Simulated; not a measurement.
Consider the cleavage of the Si–Sn bond: `[CH3][SnH]([AlH2])[SiH3]` + `CB(O)F` → `CB(F)O[SiH3]` + `[CH3][SnH2][AlH2]`.

Isolated molecules relaxed with PBE0-D4/def2-TZVP; ΔE leaves out vibrations. CBS: MP2 limit from def2 TZ/QZ plus the TZ coupled-cluster correction, frozen cores. DFT in def2-TZVPP. def2 core potentials past Kr. For Sn outer-core shells are correlated without core-valence functions, which leaves a few kJ/mol of doubt a bond. Each species was taken in one conformer, which may not be the lowest.

`[CH3][SnH]([AlH2])[SiH3]`:

```xyz
13

C     0.665    1.936    0.549
Sn    0.534   -0.205    0.320
Al   -1.206   -1.355    1.965
Si   -0.068   -0.686   -2.135
H     1.370    2.340   -0.178
H    -0.314    2.386    0.386
H     1.007    2.183    1.553
H     2.116   -0.836    0.552
H    -1.144   -2.917    2.250
H    -2.357   -0.498    2.651
H    -0.073   -2.149   -2.407
H     0.897   -0.038   -3.064
H    -1.427   -0.159   -2.443
```

`CB(O)F`:

```xyz
8

C    -0.140    0.368    0.941
B    -0.085   -0.137   -0.531
O     0.999   -0.772   -1.034
F    -1.136    0.054   -1.345
H    -0.985   -0.087    1.467
H     0.773    0.150    1.494
H    -0.314    1.449    0.965
H     0.889   -1.025   -1.956
```

`CB(F)O[SiH3]`:

Cartesian coordinates in Å:
```
C 1.122 -0.896 1.494
B 0.441 0.104 0.511
F 0.715 1.414 0.617
O -0.421 -0.279 -0.457
Si -1.256 0.585 -1.601
H 0.883 -0.632 2.528
H 2.211 -0.826 1.410
H 0.823 -1.928 1.317
H -2.168 1.555 -0.947
H -2.039 -0.401 -2.379
H -0.312 1.302 -2.493
```

`[CH3][SnH2][AlH2]`:

Z-matrix (Å, degrees):
```
C
Sn 1 2.152
H 1 1.090 2 110.0
H 1 1.090 2 109.7 3 -120.0
H 1 1.090 2 110.0 3 120.0
Al 2 2.662 1 114.5 3 -59.2
H 2 1.718 1 107.4 3 176.9
H 2 1.719 1 107.3 3 64.0
H 6 1.590 2 120.7 1 -175.7
H 6 1.591 2 120.9 1 4.4
```

```
             level  ΔE (kJ/mol)
      CAM-B3LYP-D4        -60.4
            B2PLYP        -55.4
         CAM-B3LYP        -62.5
RPA@PBE/def2-TZVPP        -55.5
     CCSD/def2-SVP        -43.5
  CCSD(T)/def2-SVP        -41.0
CCSD(T)/def2-TZVPP        -52.2
SCS-MP2/def2-QZVPP        -58.3
```

Task: What does CCSD(T)/CBS give? (An estimate is asked.)

Result: The calculation gave: -49.0 kJ/mol. The listed levels differ from it by -11.4, -6.4, -13.5, -6.5, 5.5, 8.0, -3.2, -9.3 kJ/mol.

Largest T1 diagnostic among the species: 0.012.

In def2-TZVPP, CCSD(T) changes the Hartree–Fock value by +27.6 kJ/mol (the triples alone add +3.9 kJ/mol) and MP2 changes it by +28.4 kJ/mol. Leaving LDA and LC-ωPBE aside and taking each functional with its dispersion term where it has one, the values, not all of them listed here, spread over 31.1 kJ/mol, from CAM-B3LYP-D4 to PBE-D4. At CCSD(T), def2-SVP lies +8.1 kJ/mol from the extrapolated value and def2-TZVPP −3.1 kJ/mol.

CCSD(T)/CBS has its own doubt, a few kJ/mol and more with outer-core shells, so smaller differences from it don't rank the levels.

Wall-clock times of runs on species here (8 to 13 atoms): PBE-D4/def2-TZVPP single point (4 runs), 2.4 to 3.8 s each; LC-wPBE/def2-TZVPP single point (2 runs), 3.9 s each; B3LYP-D4/def2-TZVPP single point (4 runs), 4.1 to 7.5 s each; CCSD(T)/def2-SVP single point (4 runs), 3.7 to 9 s each; PBE0-D4/def2-TZVP relaxation (4 runs), 35 s to 2.5 min each; CCSD(T)/def2-TZVPP single point (4 runs), 81 s to 2.8 min each. They ran on 2 to 4 threads of Arm Neoverse V1 or Intel Xeon Platinum 8488C (where recorded). Some hosts were shared with other jobs. The program was a development build.
